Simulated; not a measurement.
Values are calculated unless marked as measured or tabulated.
All-electron atom: Hs II in [Rn] 5f14 6d5 7s2. Code: a radial shooting solver on a logarithmic mesh with Libxc functionals. Model: scalar-relativistic Kohn-Sham, BLYP, spin-polarised, spherical densities, finite nucleus; open shells are filled with parallel spins first (spin-orbit coupling, left out, can overturn this in heavy ions); Fermi nuclear charge, rms radius 5.97 fm (estimated from 0.836 A^(1/3) + 0.57 fm).

Normalised radial functions P(r) = r R(r), r in bohr:

```
   r/bohr * 6p down (the largest magnitude, 1, reaches the edge; | marks zero)
 0.002579                             |*
 0.003524                             |*
 0.004814                             |*
 0.006576                             | *
 0.008984                             |  *
  0.01227                             |   *
  0.01677                             |    *
  0.02291                             |     *
   0.0313                             |    *
  0.04275                             | *
  0.05841                          *  |
   0.0798                     *       |
    0.109                       *     |
   0.1489                             |  *
   0.2035                             |          *
    0.278                             |   *
   0.3797                  *          |
   0.5188               *             |
   0.7087                             |     *
   0.9682                             |                        *
    1.323                             |                          *
    1.807                             |               *
    2.469                             |     *
    3.373                             |*
    4.608                             *
    6.295                             *
      8.6                             *
```

6p down: eigenvalue -55.405 eV, 4 radial nodes at r = 0.0477, 0.135, 0.304, 0.658 bohr, <r> = 1.28 bohr, 90 % of the charge inside 1.84 bohr.

Run time: the run behind this needed 0.43 s of wall time on one thread (processor not recorded).
